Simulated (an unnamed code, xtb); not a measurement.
# Ranking isomers of C5H9NO

10 gas-phase structures of C5H9NO, from a drawn sample of its isomers (lower ones may exist). Each was relaxed with GFN2-xTB; where two conformers were screened, the lower at r2SCAN-D4/def2-SVP is listed:

A. `C=C(C)CC(N)=O`, a singlet
B. `CC(=C=O)N(C)C`, a singlet
C. `[H]/N=C/[C@@H]1CCOC1`, a singlet
D. `C=CCC(=O)NC`, a singlet
E. `CC(C)=CC(N)=O`, a singlet
F. `C=CC(=O)NCC`, a singlet
G. `[H]/N=C\[C@@H]1CCOC1`, a singlet
H. `CC1(NC=O)CC1`, a singlet
I. `CC/C(C)=N\C=O`, a singlet
J. `O=CNC1CCC1`, a singlet

Task: Make a reasoned guess at their ranking by r2SCAN-D4/def2-SVP single-point energy.

Result: Calculated order at r2SCAN-D4/def2-SVP: E (0.0), A (5.0), F (9.4), D (12.5), H (16.1), I (16.6), J (16.8), C (31.9), G (32.9), B (43.8) kcal/mol. Less than 1 kcal/mol parts H and I; I and J; C and G, so the order within those pairs means little.

Energies above the lowest of each column, in kcal/mol; the last columns are at B3LYP-D3(BJ)/def2-SVP geometries and were run for some of them only (a dash: not run or not comparable):

| structure | GFN2-xTB | HF/STO-3G | r2SCAN-D4/def2-SVP | B3LYP-D3(BJ)/def2-SVP | CCSD(T)/def2-SVP + ΔMP2/def2-TZVPP |
| --- | --- | --- | --- | --- | --- |
| E | 3.2 | 20.7 | 0.0 | 0.0 | 0.0 |
| A | 6.4 | 25.6 | 5.0 | 3.2 | 1.3 |
| F | 9.2 | 25.3 | 9.4 | 8.2 | 8.1 |
| D | 9.7 | 28.7 | 12.5 | 10.3 | 10.1 |
| H | 6.5 | 24.6 | 16.1 | 18.0 | – |
| I | 4.6 | 26.8 | 16.6 | 13.5 | – |
| J | 0.0 | 7.7 | 16.8 | – | – |
| C | 15.3 | 0.2 | 31.9 | – | – |
| G | 14.5 | 0.0 | 32.9 | – | – |
| B | 23.3 | 39.7 | 43.8 | – | – |

CCSD(T)/def2-SVP + ΔMP2/def2-TZVPP puts E lowest of those it was run on; GFN2-xTB picks J, HF/STO-3G picks G. Flexible structures stand in one conformer each, not always the lowest. Frequencies (GFN2-xTB) were run for A, D, E, F alone. ΔMP2 is the change of the MP2 energy from the smaller to the larger basis.

Over these structures GFN2-xTB departs from r2SCAN-D4/def2-SVP by 7.7 kcal/mol on average once a common shift is removed. The r2SCAN-D4/def2-SVP energy: about 1.8 s on a shared host (unnamed code, xtb 6.7.1).

Hardware used for the timed runs behind this: 4 threads of Arm Neoverse V1. The machines were shared with other jobs. The unnamed code was a development build.
